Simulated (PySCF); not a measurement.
## Correlation energy of At⁷³⁺ (astatine, charge +73)

[Ne] 3s2, closed-shell 1S. Calculation: PySCF 2.14, in an even-tempered Gaussian basis (17 s from 25 bohr⁻², ratio 2.5; 12 p from 32 bohr⁻², ratio 2.5; 4 d from 120 bohr⁻², ratio 2.7; 4 f from 170 bohr⁻², ratio 2.7); scalar relativity by spin-free X2C-1e. Frozen: 1s2; 10 electrons correlated; the 17 highest virtual orbitals of each spin left out.

```json
{"level": "CCSD", "correlation energy (mhartree)": "-498.84"}
{"level": "(T)", "correlation energy (mhartree)": "-0.21"}
{"level": "CCSD(T)", "correlation energy (mhartree)": "-499.05"}
```

Diagnostics: T1 = 6.6e-05, D1 = 0.0002, largest double amplitude 0.023.

Question: Is a single reference adequate?

Answer: Yes, within this model without spin-orbit coupling: T1 lies below 0.03 and no double amplitude reaches 0.07.

At this charge the one-electron X2C treatment keeps the bare 1/r₁₂, with no two-electron picture change or Breit term. The effect here is smaller than on the frozen 1s shell; and a scalar Hamiltonian misses the large spin-orbit splitting of the p shells, which matters for ns² → np² pairs.
